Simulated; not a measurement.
Species: Bk II. Configuration: [Rn] 5f9 7s1 (the NIST ground configuration).

Calculated with a radial shooting solver on a logarithmic mesh with Libxc functionals: Dirac Kohn-Sham, LDA (Slater exchange, Perdew-Wang correlation), spin-unpolarised, spherical densities, point nucleus; open shells fill j = l - 1/2 first.

Energy parts (eV):
part                       energy
total                  -876564.01
kinetic                1111279.52
electron-nucleus      -2297783.47
Hartree                 323902.60
exchange-correlation    -13962.67

Orbitals (lengths in bohr, moments of r in powers of bohr; <r^-3> diverges for s and p1/2):
\begin{tabular}{lrrrrrr}
orbital & occ. & eigenvalue (eV) & <r^-3> & <1/r> & <r> & small-component weight \\ \hline
1s1/2 & 2 & -131920.0 & - & 136.0 & 0.01258 & 1.45e-01 \\
2s1/2 & 2 & -25149.25 & - & 34.78 & 0.05196 & 3.45e-02 \\
2p1/2 & 2 & -24286.65 & - & 34.62 & 0.04177 & 3.46e-02 \\
2p3/2 & 4 & -19289.28 & 42880 & 24.23 & 0.05271 & 2.86e-02 \\
3s1/2 & 2 & -6457.532 & - & 12.55 & 0.1357 & 1.19e-02 \\
3p1/2 & 2 & -6066.471 & - & 12.43 & 0.1271 & 1.19e-02 \\
3p3/2 & 4 & -4898.965 & 10880 & 9.673 & 0.1467 & 1.01e-02 \\
3d3/2 & 4 & -4294.623 & 1949 & 9.580 & 0.1261 & 9.98e-03 \\
3d5/2 & 6 & -4065.386 & 1451 & 9.057 & 0.1318 & 9.55e-03 \\
4s1/2 & 2 & -1698.023 & - & 5.384 & 0.2935 & 4.42e-03 \\
4p1/2 & 2 & -1519.495 & - & 5.266 & 0.2910 & 4.31e-03 \\
4p3/2 & 4 & -1206.759 & 2956 & 4.315 & 0.3291 & 3.62e-03 \\
4d3/2 & 4 & -927.2550 & 503.0 & 4.143 & 0.3236 & 3.41e-03 \\
4d5/2 & 6 & -870.9279 & 363.6 & 3.958 & 0.3346 & 3.25e-03 \\
4f5/2 & 6 & -502.3819 & 92.80 & 3.712 & 0.3191 & 2.91e-03 \\
4f7/2 & 8 & -487.0540 & 86.21 & 3.643 & 0.3244 & 2.84e-03 \\
5s1/2 & 2 & -389.9750 & - & 2.431 & 0.6010 & 1.50e-03 \\
5p1/2 & 2 & -317.8621 & - & 2.315 & 0.6214 & 1.40e-03 \\
5p3/2 & 4 & -238.7170 & 743.8 & 1.953 & 0.7024 & 1.14e-03 \\
5d3/2 & 4 & -134.0204 & 107.0 & 1.733 & 0.7744 & 9.34e-04 \\
5d5/2 & 6 & -122.2791 & 75.93 & 1.659 & 0.8027 & 8.77e-04 \\
6s1/2 & 2 & -60.8579 & - & 1.009 & 1.331 & 3.59e-04 \\
6p1/2 & 2 & -39.8283 & - & 0.8902 & 1.491 & 2.84e-04 \\
6p3/2 & 4 & -27.6502 & 106.0 & 0.7311 & 1.766 & 2.01e-04 \\
5f5/2 & 6 & -10.7748 & 9.337 & 1.110 & 1.224 & 4.27e-04 \\
7s1/2 & 1 & -9.5433 & - & 0.3489 & 3.588 & 4.61e-05 \\
5f7/2 & 3 & -9.3237 & 8.303 & 1.071 & 1.276 & 4.01e-04 \\
6d3/2 & 0 & -7.1940 & 5.668 & 0.4403 & 2.911 & 6.87e-05 \\
6d5/2 & 0 & -6.6053 & 3.677 & 0.4118 & 3.097 & 5.95e-05 \\
7p1/2 & 0 & -6.0783 & - & 0.2798 & 4.433 & 2.95e-05 \\
7p3/2 & 0 & -4.9839 & 10.28 & 0.2424 & 5.105 & 2.34e-05 \\
\end{tabular}

The highest occupied level is 5f7/2 at -9.324 eV. Summed over all electrons, <r^2> = 70.23 bohr^2, which gives a Langevin (diamagnetic) susceptibility term of -55.6 x 10^-6 cm^3/mol. The density falls to 0.001 e/bohr^3 at r = 4.45 bohr.

The calculation behind this took 0.19 s on one thread (processor not recorded).
